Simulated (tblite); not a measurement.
Start geometry of `CCC[P@]1(=O)C(C)=C1[SiH3]` from a force field or distance geometry (Å):
```
atom  x, y, z in Å
C1     2.755    0.869   -0.133
C2     2.432   -0.550    0.284
C3     0.985   -0.924    0.054
P4    -0.174    0.022    1.039
O5     0.106    0.092    2.522
C6    -1.667   -0.608    0.509
C7    -2.517   -1.760    0.558
C8    -1.437    0.619    0.128
Si9   -1.913    2.026   -0.691
H10    3.804    1.088    0.027
H11    2.518    1.021   -1.194
H12    2.164    1.593    0.451
H13    3.074   -1.242   -0.257
H14    2.680   -0.674    1.353
H15    0.746   -0.789   -1.013
H16    0.842   -1.984    0.292
H17   -2.756   -2.019    1.600
H18   -2.030   -2.632    0.100
H19   -3.457   -1.580    0.037
H20   -2.566    1.720   -1.982
H21   -2.865    2.860    0.105
H22   -0.735    2.871   -0.999
```

What comes out of this run: tblite, GFN2-xTB geometry optimisation, gas phase?

```
atom  x, y, z in Å
C1     2.4254    0.9913   -0.1727
C2     2.6272   -0.4441    0.2839
C3     1.3426   -1.2416    0.1202
P4     0.0415   -0.4335    1.1348
O5     0.4003   -0.1509    2.5332
C6    -1.6210   -0.7379    0.5329
C7    -2.8509   -1.5438    0.4640
C8    -1.1775    0.4851    0.1650
Si9   -1.7924    2.0265   -0.6899
H10    3.3364    1.5710   -0.0450
H11    2.1311    1.0278   -1.2202
H12    1.6350    1.4497    0.4255
H13    3.4321   -0.9187   -0.2834
H14    2.9059   -0.4477    1.3400
H15    1.0070   -1.2735   -0.9155
H16    1.4653   -2.2617    0.4940
H17   -3.1895   -1.7904    1.4707
H18   -2.6635   -2.4818   -0.0596
H19   -3.6347   -0.9913   -0.0536
H20   -2.5677    1.5860   -1.8526
H21   -2.6279    2.7863    0.2381
H22   -0.6351    2.8126   -1.1191
```

The energy falls by 1.444 eV over 125 L-BFGS steps, the largest force on an atom goes from 7.81 to 0.009 eV/Å, and the atoms move by 0.447 Å rms after alignment. The bond that changes most is C8–Si9 (fully substituted alkene carbon to SiH3 silicon), which lengthens by 0.171 Å. Bonds longer at the end by more than 0.005 Å: 9 of 22; shorter: 10. Among the angles that change most is P4–C8–Si9, from 140.7° to 152.5°. Among the dihedrals that turn most is H16–C3–P4–C8, from -106° to -134°. Rotational constants go from 1440, 864.7, 675.7 to 1406, 849.5, 643.9 MHz. The orientation of the end geometry is arbitrary; only internal coordinates are fixed.

Hardware: one thread, Arm Neoverse V1 (aarch64), no GPU, shared host. Cost: 1.3 s of wall time.

GFN2-xTB frequencies show an imaginary mode (30i cm⁻¹), so the point is no minimum at that level. 3 starts were optimised and ended at 0.00, 0.18 and 2.26 kcal/mol (GFN2-xTB); the lowest of these is shown.

All values are computed, not measured.
